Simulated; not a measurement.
Results of a calculation; reference values are marked as such.
Bk3+, configuration [Rn] 5f8. Code: a radial shooting solver on a logarithmic mesh with Libxc functionals. Model: Dirac Kohn-Sham, PBE, spin-unpolarised, spherical densities, point nucleus; open shells are shared between the two j in proportion to 2j + 1.

Radial electron density D(r) = 4 pi r^2 rho(r):

| r (bohr) | D(r) (e/bohr) |
|---|---|
| 0.002602 | 88.41 |
| 0.003005 | 100.1 |
| 0.003498 | 112.7 |
| 0.00404 | 124.3 |
| 0.004666 | 135.1 |
| 0.005432 | 144.6 |
| 0.006273 | 151.2 |
| 0.007245 | 154.9 |
| 0.008434 | 155.2 |
| 0.00974 | 152.3 |
| 0.01125 | 147.1 |
| 0.0131 | 140.7 |
| 0.01512 | 136.1 |
| 0.01747 | 135.2 |
| 0.02033 | 140.2 |
| 0.02348 | 150.9 |
| 0.02712 | 165.4 |
| 0.03157 | 180.5 |
| 0.03646 | 189.3 |
| 0.04211 | 188.8 |
| 0.04902 | 178.3 |
| 0.05661 | 164.3 |
| 0.06591 | 154.9 |
| 0.07612 | 157.9 |
| 0.0879 | 171.4 |
| 0.1023 | 185.2 |
| 0.1182 | 184.3 |
| 0.1365 | 165.1 |
| 0.1589 | 136.4 |
| 0.1835 | 120.0 |
| 0.2119 | 122.9 |
| 0.2467 | 135.5 |
| 0.2849 | 136.2 |
| 0.3291 | 116.7 |
| 0.3831 | 84.45 |
| 0.4424 | 60.05 |
| 0.5109 | 49.20 |
| 0.5948 | 46.57 |
| 0.6869 | 43.42 |
| 0.7933 | 36.55 |
| 0.9236 | 27.93 |
| 1.067 | 21.31 |
| 1.242 | 16.33 |
| 1.434 | 12.46 |
| 1.656 | 8.797 |
| 1.928 | 5.327 |
| 2.227 | 2.834 |
| 2.572 | 1.274 |
| 2.994 | 0.4499 |
| 3.457 | 0.1360 |
| 3.993 | 0.03251 |
| 4.648 | 0.005404 |
| 5.368 | 0.0007389 |

D(r) has 4 maxima, at r = 0.00791, 0.0389, 0.109, 0.267 bohr, and minima at 0.0168, 0.0686, 0.193 bohr, inside which lie 2.11, 10.84, 30.26 electrons.

Timing: the run behind this needed 0.26 s of wall time on one thread (processor not recorded).
